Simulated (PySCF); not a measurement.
Two species compared at the same levels of theory.

First species: C8H8.
Structure used (GFN2-xTB), in Å, numbered top down from 1:
```
atom  x, y, z in Å
C1     2.5688    3.0945   -1.5605
C2     1.4532    2.3964   -1.7643
C3     0.9725    1.4289   -0.8673
C4     0.5503    0.5915   -0.1011
C5     0.0896   -0.3696    0.8033
C6    -0.9808   -1.1547    0.5817
C7    -1.4408   -2.1390    1.5225
C8    -2.5000   -2.9199    1.3172
H9     2.9135    3.8278   -2.2691
H10    3.1703    2.9497   -0.6785
H11    0.8551    2.5503   -2.6551
H12    0.6536   -0.4623    1.7249
H13   -1.5356   -1.0566   -0.3424
H14   -0.8746   -2.2262    2.4420
H15   -2.8215   -3.6481    2.0411
H16   -3.0813   -2.8540    0.4123
```

Second species: C₈H₈.
Numbering: `[CH:1]#[C:2][CH2:3][CH2:4][CH:5]=[C:6]=[C:7]=[CH2:8]` (hydrogens: H9 on C1; H10, H11 on C3; H12, H13 on C4; H14 on C5; H15, H16 on C8)

Levels: PBE0/def2-SVPD for dipole moment, HOMO energy, LUMO energy, HOMO–LUMO gap, static isotropic polarisability and electronic spatial extent ⟨r²⟩ about the centre of nuclear charge; TDDFT PBE0/def2-SVPD for lowest singlet excitation; TDA PBE0/def2-SVPD for lowest triplet excitation (Tamm–Dancoff); GFN2-xTB for rotational constant A and rotational constant C. Geometries: GFN2-xTB. All species are isolated and taken at one optimised geometry, non-relativistic unless stated. Electronic properties by PySCF.

The conformers computed, where there is a choice (atom-mapped SMILES and torsion angles):
- `[CH2:1]=[CH:2][C:3]#[C:4]/[CH:5]=[CH:6]/[CH:7]=[CH2:8]`: C5–C6–C7–C8 180°
- `[CH:1]#[C:2][CH2:3][CH2:4][CH:5]=[C:6]=[C:7]=[CH2:8]`: C2–C3–C4–C5 -65°, C3–C4–C5–C6 -117°

| property | column X | column Y |
| --- | --- | --- |
| dipole moment | 0.20 D | 0.72 D |
| HOMO energy | -6.15 eV | -6.81 eV |
| LUMO energy | -1.88 eV | -1.45 eV |
| HOMO–LUMO gap | 4.27 eV | 5.36 eV |
| lowest singlet excitation | 4.09 eV | 4.16 eV |
| lowest triplet excitation (Tamm–Dancoff) | 2.22 eV | 2.70 eV |
| static isotropic polarisability | 131.4 au | 107.0 au |
| electronic spatial extent ⟨r²⟩ about the centre of nuclear charge | 1888 bohr² | 1537 bohr² |
| rotational constant A | 17.634 GHz | 7.130 GHz |
| rotational constant C | 0.576 GHz | 0.725 GHz |

Question: Which column belongs to which species?

Answer: Column X is the first species and column Y the second. The first has 16 atoms and 56 electrons, the second 16 and 56.

Question: How does each property change from the first species to the second?

Answer: dipole moment +0.52 D; HOMO energy -0.66 eV; LUMO energy +0.43 eV; HOMO–LUMO gap +1.09 eV; lowest singlet excitation +0.07 eV; lowest triplet excitation (Tamm–Dancoff) +0.48 eV; static isotropic polarisability -24.4 au; electronic spatial extent ⟨r²⟩ about the centre of nuclear charge -351 bohr²; rotational constant A -10.504 GHz; rotational constant C +0.149 GHz.

On the first: The principal polarisabilities are 57.6, 79.2 and 257.3 au; their mean is the isotropic value. The 6 singlets span 4.09 to 6.31 eV, and their oscillator strengths add up to 1.24.

On the second: The principal polarisabilities are 64.6, 78.0 and 178.4 au; their mean is the isotropic value. In wavenumbers S1 is 33500 cm⁻¹ (1 eV = 8065.54 cm⁻¹).

Time and hardware: of two timed runs behind this (TDDFT PBE0/def2-SVPD; inputs of 16 atoms), the shorter took 31 s of wall time and the longer 33 s, on one thread of Arm Neoverse V2. The hosts were shared with other jobs.
